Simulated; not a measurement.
Cu(SMe2)(CN) (C3H6CuNS), 12 atoms. Hardware: 4 threads of Arm Neoverse V1 on a shared host.

Correlated methods freeze 18 core orbitals.

Problem. How many basis functions does each of these runs have, and roughly what does it cost? CCSD(T)/def2-SVP, charge 0 singlet, energy, from earlier orbitals; r2SCAN-D4/def2-SVP, charge 0 singlet, relaxation, 5 steps; PBE0-D4/def2-TZVP, charge 0 singlet, energy, from earlier orbitals; PBE-D4/def2-TZVP, charge 0 singlet, energy and forces, from earlier orbitals; ωB97M-V/def2-TZVP, charge 0 singlet, energy, from earlier orbitals; BHLYP-D4/def2-TZVP, charge 0 singlet, energy, from earlier orbitals; MP2/def2-TZVP, charge 0 singlet, energy, from earlier orbitals; r2SCAN-D4/def2-TZVP, charge 0 singlet, energy, from earlier orbitals; CAM-B3LYP-D4/def2-TZVP, charge 0 singlet, energy, from earlier orbitals; PBE-D4/def2-SVP, charge 0 singlet, energy, from earlier orbitals; PBE0-D4/def2-SVP, charge 0 singlet, energy, from earlier orbitals.

Solution. Other jobs shared the machine, so times can vary by a factor of up to 3. A dash marks memory too small to be measured apart from the calling script's.

```json
{"run": "PBE-D4/def2-SVP, charge 0 singlet, energy, from earlier orbitals", "functions": "135", "fitting or Cholesky vectors": "1583", "wall time": "1.8 s", "peak host memory (GiB)": "–"}
{"run": "PBE0-D4/def2-SVP, charge 0 singlet, energy, from earlier orbitals", "functions": "135", "fitting or Cholesky vectors": "1398", "wall time": "2.4 s", "peak host memory (GiB)": "–"}
{"run": "PBE-D4/def2-TZVP, charge 0 singlet, energy and forces, from earlier orbitals", "functions": "242", "fitting or Cholesky vectors": "1673", "wall time": "3.8 s", "peak host memory (GiB)": "–"}
{"run": "MP2/def2-TZVP, charge 0 singlet, energy, from earlier orbitals", "functions": "242", "fitting or Cholesky vectors": "1777", "wall time": "5 s", "peak host memory (GiB)": "0.64"}
{"run": "BHLYP-D4/def2-TZVP, charge 0 singlet, energy, from earlier orbitals", "functions": "242", "fitting or Cholesky vectors": "1958", "wall time": "5.5 s", "peak host memory (GiB)": "0.86"}
{"run": "CAM-B3LYP-D4/def2-TZVP, charge 0 singlet, energy, from earlier orbitals", "functions": "242", "fitting or Cholesky vectors": "1772", "wall time": "6 s", "peak host memory (GiB)": "0.91"}
{"run": "r2SCAN-D4/def2-TZVP, charge 0 singlet, energy, from earlier orbitals", "functions": "242", "fitting or Cholesky vectors": "1673", "wall time": "6.5 s", "peak host memory (GiB)": "–"}
{"run": "PBE0-D4/def2-TZVP, charge 0 singlet, energy, from earlier orbitals", "functions": "242", "fitting or Cholesky vectors": "1772", "wall time": "6.5 s", "peak host memory (GiB)": "0.82"}
{"run": "r2SCAN-D4/def2-SVP, charge 0 singlet, relaxation, 5 steps", "functions": "135", "fitting or Cholesky vectors": "1583", "wall time": "14 s", "peak host memory (GiB)": "–"}
{"run": "ωB97M-V/def2-TZVP, charge 0 singlet, energy, from earlier orbitals", "functions": "242", "fitting or Cholesky vectors": "1754", "wall time": "15 s", "peak host memory (GiB)": "1"}
{"run": "CCSD(T)/def2-SVP, charge 0 singlet, energy, from earlier orbitals", "functions": "135", "fitting or Cholesky vectors": "1398", "wall time": "23 s", "peak host memory (GiB)": "0.92"}
```
